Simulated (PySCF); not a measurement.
Compound: cyclo-(Me2SnCH2)2, C6H16Sn2.
Structure used (PBE0-D3(BJ)/def2-SVP), in Å, numbered top down from 1:
```xyz
24
C6H16Sn2 angstrom
Sn     1.259    0.353   -0.841
C      1.724    2.345   -1.521
C      2.755   -1.056   -1.491
C      0.778    0.247    1.289
Sn    -1.274   -0.359    0.841
C     -2.763    1.064    1.478
C     -1.744   -2.348    1.526
C     -0.792   -0.257   -1.288
H      2.683    2.677   -1.097
H      0.937    3.045   -1.206
H      1.796    2.364   -2.618
H      2.763   -1.118   -2.589
H      2.537   -2.052   -1.081
H      3.752   -0.741   -1.149
H      1.361   -0.502    1.847
H      0.860    1.214    1.810
H     -2.486    2.073    1.142
H     -3.744    0.805    1.054
H     -2.841    1.065    2.575
H     -1.762   -2.377    2.625
H     -2.728   -2.663    1.149
H     -0.984   -3.056    1.166
H     -0.876   -1.220   -1.815
H     -1.367    0.497   -1.847
```

Theory: PySCF, PBE0-D3(BJ)/def2-SVP geometry optimisation, gas phase, def2 core potentials past Kr.

Take the most abundant isotopes and a rigid rotor. The values belong to one conformer.

Question: What are A, B and C (MHz)?

Answer: Ia = 291.65, Ib = 1149.51, Ic = 1277.85 u·Å²; 505379 MHz·u·Å²/I gives A = 1733, B = 439.6, C = 395.5 MHz.

Question: What kind of rotor is it?

Answer: A near-prolate asymmetric top. Ray's parameter κ = (2B − A − C)/(A − C) = -0.934; −1 is the prolate and +1 the oblate limit.

Question: What does the inertial defect say?

Answer: Not planar: Δ = Ic − Ia − Ib = -163.31 u·Å². For a rigid frame Δ = −2 Σ m c², so Σ m c² = 81.65 u·Å² lies off the ab plane: 25.48 from hydrogen and 56.18 from heavier atoms. The atom farthest from that plane is 2.18 Å away.

Question: Give the other two planar moments, Paa and Pbb, and the rms extents of the mass along the axes.

Answer: Paa = Σ m a² = (Ib + Ic − Ia)/2 = 1067.86 and Pbb = Σ m b² = (Ia + Ic − Ib)/2 = 209.99 u·Å². With the mass M = 327.93 u, the rms extents √(P/M) along a, b and c are 1.80, 0.80, 0.50 Å.

Question: Where do the levels up to J = 2 lie, in MHz?

Answer: Above 0(0,0):
J = 1: 1(0,1) 835, 1(1,1) 2128, 1(1,0) 2172
J = 2: 2(0,2) 2504, 2(1,2) 3754, 2(1,1) 3887, 2(2,1) 7767, 2(2,0) 7768

The dipole components are |μa| = 0.00 D, |μb| = 0.00 D, |μc| = 0.00 D.

Atoms past krypton carry def2 core potentials. Stationary, but not proved a minimum. Zero-point vibration and centrifugal distortion are left out. A rigid rotor knows nothing of internal rotation, which can split or shift real lines.

Time: 4.3 min wall; peak memory 1.1 GiB. Hardware: an Arm Neoverse V2 with one thread, shared host. These figures are those of the optimisation.
